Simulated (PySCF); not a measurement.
Isomers of C6H6F2O, one GFN2-xTB conformer each. Single-point energies are computed at PBE0/pcSseg-1 (PySCF, gas phase, no added dispersion term), electronic only.

| SMILES | GFN2-xTB relative energy (kJ/mol) |
| --- | --- |
| CC1=C(F)OC(F)=CC1 | 0.0 |
| C=C1C=C(OC(F)F)C1 | 118.4 |

Conformers: `[CH2:1]=[C:2]1[CH:3]=[C:4]([O:5][CH:6]([F:7])[F:8])[CH2:9]1` with C3–C4–O5–C6 4°, C4–O5–C6–F7 165°.

**Question.** What does PBE0/pcSseg-1 give for the same structures?

**Answer.** 
```json
{"SMILES": "CC1=C(F)OC(F)=CC1", "PBE0/pcSseg-1 E (Eh)": "-506.52289", "PBE0/pcSseg-1 (kJ/mol)": "0.0", "GFN2-xTB (kJ/mol)": "0.0", "point group": "Cs"}
{"SMILES": "C=C1C=C(OC(F)F)C1", "PBE0/pcSseg-1 E (Eh)": "-506.49142", "PBE0/pcSseg-1 (kJ/mol)": "82.6", "GFN2-xTB (kJ/mol)": "118.4", "point group": "C1"}
```

Both levels put the same isomer lowest. As drawn, the higher has a four-membered ring and two fluorines on one carbon, which the lower lacks.

**Question.** Which frontier levels, dipoles and rotational constants go with these structures?

**Answer.** 
| SMILES | HOMO (eV, PBE0/pcSseg-1) | LUMO (eV) | dipole (D) | A, B, C (MHz) |
| --- | --- | --- | --- | --- |
| CC1=C(F)OC(F)=CC1 | -6.57 | 0.16 | 2.87 | 2857, 1344, 924.4 |
| C=C1C=C(OC(F)F)C1 | -6.72 | -0.50 | 1.83 | 5237, 790.3, 726.1 |

**Question.** As an exercise, what shares would exp(−E/RT) give at 2000 K from these electronic energies alone (no entropy, no degeneracies)?

**Answer.** RT = 16.629 kJ/mol: CC1=C(F)OC(F)=CC1 99.3 %, C=C1C=C(OC(F)F)C1 0.7 %.

Time and hardware: of two timed runs behind this (PBE0/pcSseg-1 NMR shielding; inputs of 15 atoms), the shorter took 25 s of wall time and the longer 44 s, on one thread of Arm Neoverse N1 or Arm Neoverse V1. The hosts were shared, so the times are rough.
